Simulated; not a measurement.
Species: Cd I. Configuration: [Kr] 4d10 5s2.

Calculated with a radial shooting solver on a logarithmic mesh with Libxc functionals: non-relativistic Kohn-Sham, r2SCAN, spin-polarised, spherical densities, point nucleus; meta-GGA in the generalised Kohn-Sham scheme; relativity is left out, which matters for an element this heavy.

Energy parts (hartree):
part                        energy
total                  -5467.55828
kinetic                 5465.31661
electron-nucleus      -13015.70217
Hartree                 2234.10723
exchange-correlation    -151.27995

Orbitals (lengths in bohr, moments of r in powers of bohr; <r^-3> diverges for s and p1/2; r(90%) holds 90 % of the orbital's charge):
orbital,occ.,eigenvalue (hartree),<r^-3>,r(90%),<r^4>
1s,2,-944.3592,-,0.0564,4.587e-06
2s,2,-137.7412,-,0.211,0.0008356
2p,6,-128.2897,3555,0.190,0.0005512
3s,2,-25.77092,-,0.544,0.03741
3p,6,-21.91255,635.3,0.543,0.03704
3d,10,-14.80611,99.39,0.527,0.03289
4s,2,-3.71383,-,1.32,1.335
4p,6,-2.47197,105.1,1.44,1.879
4d,10,-0.48268,10.25,2.02,8.126
5s,2,-0.20047,-,4.60,191.1

The highest occupied level is 5s at -5.455 eV. Virial ratio -V/T = 2.00041. The electron density at the nucleus is 7.765e+04 e/bohr^3. The density falls to 0.001 e/bohr^3 at r = 4.48 bohr.

The calculation behind this took 0.51 s (wall time) on one thread (processor not recorded).
